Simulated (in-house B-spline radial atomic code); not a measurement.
Radial electron density of Rn7+, [Xe] 4f14 5d10 6s1. Method: Dirac-Kohn-Sham LDA PW92, spherical fractional occupations, Fermi nucleus of rms radius 5.6915 fm. Calculated with an all-electron radial atomic-structure program (B-spline basis).

Columns: r (bohr), 4πr²n(r) (electrons per bohr), bar.

```
0.000358    3.534 #
0.000444    4.914 #
 0.00055    6.778 ##
0.000682    9.306 ###
0.000846     12.7 ###
 0.00105    17.21 #####
  0.0013    23.03 ######
 0.00161    30.49 ########
   0.002       40 ###########
 0.00248    51.51 ##############
 0.00308    65.13 ##################
 0.00382    80.22 ######################
 0.00473    95.77 ##########################
 0.00587    110.5 ##############################
 0.00728      122 #################################
 0.00903    128.2 ###################################
  0.0112      128 ###################################
  0.0139    122.3 #################################
  0.0172    115.6 ###############################
  0.0214    114.2 ###############################
  0.0265    123.7 ##################################
  0.0328    142.3 #######################################
  0.0407    159.8 ###########################################
  0.0505    161.9 ############################################
  0.0626    146.5 ########################################
  0.0777    131.5 ####################################
  0.0963    137.1 #####################################
   0.119    153.8 ##########################################
   0.148    148.1 ########################################
   0.184    113.3 ###############################
   0.228    91.77 #########################
   0.283      102 ############################
   0.351    105.8 #############################
   0.435    78.44 #####################
   0.539     46.5 #############
   0.669     33.1 #########
   0.829    28.75 ########
    1.03    20.81 ######
    1.28    11.16 ###
    1.58    4.675 #
    1.96    1.463 
    2.43   0.3217 
    3.02  0.04113 
    3.74 0.002679 
    4.64 6.775e-05 
    5.75 5.435e-07
```

On this grid the curve has 4 maxima, near 0.00903, 0.0505, 0.119, 0.351 bohr.

The 6s1/2 radial function P(r) = rR(r), positive near the nucleus, with its small component Q(r) (sign convention: Q ≈ (P' + κP/r)/2c):

```tsv
r (bohr)	P	Q
0.000233	0.01833	-0.005768
0.000358	0.02551	-0.008565
0.00055	0.0351	-0.01222
0.000846	0.04772	-0.01703
0.0013	0.06365	-0.02326
0.002	0.0826	-0.0311
0.00308	0.1024	-0.04037
0.00473	0.1175	-0.04998
0.00728	0.1168	-0.05758
0.0112	0.08315	-0.05854
0.0172	0.001792	-0.04689
0.0265	-0.1151	-0.019
0.0407	-0.1828	0.01639
0.0626	-0.06775	0.03386
0.0963	0.1965	0.01174
0.148	0.1877	-0.02114
0.228	-0.2582	-0.01075
0.351	-0.2122	0.01559
0.539	0.4662	0.003844
0.829	0.188	-0.01057
1.28	-0.8146	-0.001912
1.96	-0.7817	0.003957
3.02	-0.1838	0.001357
4.64	-0.008107	6.814e-05
```

Timing: the run behind this took 1.8 s of wall time on one thread (processor not recorded).
